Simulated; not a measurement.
Exchange energies: the exact (Fock) value of the Kohn-Sham orbitals and density-functional approximations, as 100 (|E| - |E exact|)/|E exact|, negative where the magnitude is too small. Species: Yb [Xe] 4f14 6s2; S4+ [Ne] 3s2; Be2+ [He]; Te4+ [Kr] 4d10 5s2. Calculated with a radial shooting solver on a logarithmic mesh with Libxc functionals: non-relativistic Kohn-Sham, exchange-only PBE, spin-polarised, spherical densities, point nucleus. Every spin shell is full or empty, so the densities are truly spherical. Functionals are evaluated on that one density, not self-consistently.

functional             Yb       S4+      Be2+      Te4+
exact (hartree)  -275.731  -23.4903  -2.26273  -167.566
LDA                 -3.79     -8.18    -13.99     -4.80
B88                 +0.35     +0.05     -0.38     +0.03
PBE                 -0.07     -0.50     -1.56     -0.42
PW86                -0.04     +0.61     +0.27     -0.20
AM05                -3.57     -7.11    -10.77     -4.47
SOGGA               -1.64     -3.59     -6.15     -2.25
G96                 +0.73     +0.12     0.00     +0.35
TPSS                -0.12     +0.27     +0.26     -0.30
revTPSS             -0.65     -0.41     +0.22     -0.92
MS2                 -0.40     +0.15     +0.37     -0.59
Tao-Mo              -0.57     -0.08     +0.37     -0.81
MVS                 +0.25     -0.31     +0.30     +0.07

Run times: 4 timed runs behind this needed 0.07 to 0.34 s of wall time each, on one thread (processor not recorded).
